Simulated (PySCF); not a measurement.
Predicted microwave data (PBE0/pcSseg-1 in PySCF (dipole) on a GFN2-xTB geometry, gas phase) for one isomer of C5H9NO:

| Property | Result |
| --- | --- |
| Rotational constants | A = 6428, B = 1347, C = 1130 MHz |
| Dipole components | \|μa\| = 5.77 D, \|μb\| = 1.36 D, \|μc\| = 0.15 D |
| Inertial defect | -6.68 u·Å² |
| κ | -0.92 |

Task: Which candidate fits, each taken in the one conformer that was computed?
A. `[CH2:1]=[CH:2][C:3](=[O:4])[N:5]([CH3:6])[CH3:7]` with C1–C2–C3–O4 28°, C2–C3–N5–C6 4°
B. `[CH3:1][C:2](=[O:3])[CH:4]1[CH2:5][NH:6][CH2:7]1` with C1–C2–C4–C5 -179°, C2–C4–C5–N6 -126°, C4–C5–N6–C7 12°, C5–N6–C7–C4 -12°, C2–C4–C7–N6 129°
C. `[CH3:1][N:2]([CH3:3])/[CH:4]=[CH:5]/[CH:6]=[O:7]` with C4–C5–C6–O7 0°
D. `[CH2:1]=[CH:2][C:3](=[O:4])[CH2:5][CH2:6][NH2:7]` with C1–C2–C3–O4 2°, C2–C3–C5–C6 -179°, C3–C5–C6–N7 180°, C5–C6–N7–H -60° and 60°
E. `[H]/[N:7]=[CH:6]/[CH:5]=[CH:4]/[CH2:3][O:2][CH3:1]` with C1–O2–C3–C4 -78°, O2–C3–C4–C5 -14°, C4–C5–C6–N7 -179°

Result: C. It is CN(C)/C=C/C=O, a near-prolate asymmetric top. The candidates at the same level (rigid rotor, commonest isotopes):

| SMILES | A (MHz) | B (MHz) | C (MHz) | μa (D) | μb (D) | μc (D) | Δ (u·Å²) | point group | rotor |
| --- | --- | --- | --- | --- | --- | --- | --- | --- | --- |
| [H]/N=C/C=C/COC | 6046 | 1246 | 1099 | 0.38 | 1.90 | 2.21 | -29.54 | C1 | near-prolate asymmetric top |
| CC(=O)C1CNC1 | 5300 | 1949 | 1639 | 0.32 | 2.03 | 0.33 | -46.25 | C1 | asymmetric top |
| C=CC(=O)CCN | 8453 | 1208 | 1077 | 1.18 | 3.60 | 0.04 | -9.01 | near Cs | near-prolate asymmetric top |
| C=CC(=O)N(C)C | 4712 | 2043 | 1471 | 1.42 | 3.51 | 0.16 | -11.06 | C1 | asymmetric top |
| CN(C)/C=C/C=O | 6428 | 1347 | 1130 | 5.77 | 1.36 | 0.15 | -6.68 | – | near-prolate asymmetric top |

`CC(=O)C1CNC1` has C 45 % too high; `C=CC(=O)N(C)C` has B 52 % too high; `[H]/N=C/C=C/COC` has B 8 % too low; `C=CC(=O)CCN` has A 32 % too high. No structure here is proved a minimum.

Run times: 5 timed runs behind this (PBE0/pcSseg-1 NMR shielding; inputs of 16 atoms) needed 15 to 34 s of wall time each (median 20 s), on one thread of Arm Neoverse V2 (where recorded). Some hosts were shared with other jobs.
